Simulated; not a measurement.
Two members of one family (Series ZnMeX), computed with an electronic-structure code in the gas phase. The two geometries come from different levels. Binding counts from free atoms in the multiplicity of their measured ground term, without zero-point energy. A dash marks a value that wasn't run or was left out as unsound. The structures are stationary points that may keep the symmetry of their start. Remarks come from the PBE and PBE0 runs and from stability tests at other levels; not every state was tested. HOMO above LUMO (over both spins in singlets and doublets, within one spin in higher multiplets; at PBE or PBE0), or a gap under 0.15 eV within one spin, warns that the state may not be the lowest or that an electron is smeared out.

First: ZnMe(NH2) (singlet, charge 0, r2SCAN-D4/def2-TZVP geometry).

```xyz
8

Zn    0.049    0.104   -0.277
C    -0.177   -0.652    1.472
H    -0.944   -0.120    2.039
H     0.758   -0.604    2.035
H    -0.473   -1.701    1.402
N     0.377    0.724   -1.953
H     0.737    1.664   -2.054
H    -0.327    0.585   -2.665
```

```json
{"level": "PBE-D4/def2-SVP", "HOMO (eV)": "-4.63", "LUMO (eV)": "-0.39", "gap (eV)": "4.24", "vertical IE (eV)": "–", "vertical triplet (eV)": "–", "binding per atom (eV)": "3.28"}
{"level": "PBE-D4/def2-TZVP", "HOMO (eV)": "-5.29", "LUMO (eV)": "-0.72", "gap (eV)": "4.57", "vertical IE (eV)": "8.90", "vertical triplet (eV)": "4.78", "binding per atom (eV)": "3.27"}
{"level": "r2SCANh-D4/def2-TZVP", "HOMO (eV)": "-6.05", "LUMO (eV)": "-0.04", "gap (eV)": "6.01", "vertical IE (eV)": "–", "vertical triplet (eV)": "–", "binding per atom (eV)": "3.20"}
{"level": "PBE0-D4/def2-SVP", "HOMO (eV)": "-6.11", "LUMO (eV)": "0.32", "gap (eV)": "6.43", "vertical IE (eV)": "–", "vertical triplet (eV)": "–", "binding per atom (eV)": "3.22"}
{"level": "PBE0-D4/def2-TZVP", "HOMO (eV)": "-6.62", "LUMO (eV)": "0.02", "gap (eV)": "6.64", "vertical IE (eV)": "8.92", "vertical triplet (eV)": "4.83", "binding per atom (eV)": "3.21"}
```

Metal–donor distances: 1 × C 1.92 Å, 1 × N 1.82 Å.

Second: ZnMe(CCH) (singlet, charge 0, B3LYP-D4/def2-SVP geometry).

```tsv
atom	x (Å)	y (Å)	z (Å)
Zn1	0.030	0.013	-0.010
C2	1.727	0.764	-0.572
H3	2.449	-0.031	-0.820
H4	2.168	1.385	0.225
H5	1.603	1.398	-1.465
C6	-1.632	-0.723	0.540
C7	-2.701	-1.194	0.895
H8	-3.643	-1.611	1.208
```

Question: Estimate the same table for the second.

Answer: 
```tsv
level	HOMO (eV)	LUMO (eV)	gap (eV)	vertical IE (eV)	vertical triplet (eV)	binding per atom (eV)
PBE-D4/def2-SVP	-6.40	-0.65	5.76	–	–	3.99
PBE-D4/def2-TZVP	-6.65	-1.36	5.29	9.79	4.89	3.94
r2SCANh-D4/def2-TZVP	-7.31	-0.80	6.50	–	–	3.84
PBE0-D4/def2-SVP	-7.65	0.29	7.95	–	–	3.91
PBE0-D4/def2-TZVP	-7.82	-0.55	7.27	10.01	4.80	3.86
```

Metal–donor distances: 2 × C 1.90 to 1.94 Å. Remarks: gap within one spin near zero at PBE or PBE0 (+1 doublet).

Wall time of the runs with 8 atoms in the input: PBE-D4/def2-SVP single point (2 runs), 1.2 to 1.9 s each; PBE0-D4/def2-SVP single point (2 runs), 1.6 to 3.6 s each; PBE-D4/def2-TZVP single point (6 runs), 2.1 to 49 s each; r2SCANh-D4/def2-TZVP single point (2 runs), 3.4 to 6 s each; PBE0-D4/def2-TZVP single point (6 runs), 3.3 to 96 s each; r2SCAN-D4/def2-TZVP relaxation, 13 s; B3LYP-D4/def2-SVP relaxation, 31 s. They ran on 4 threads of Intel Xeon at 2.5 GHz. Launch command: `dft run in.yaml --threads 4 --pin off --events-out ev --progress --plain --max-ram 3916MiB`. This isn't a like-for-like benchmark. The hosts were shared, and the program was a development build.
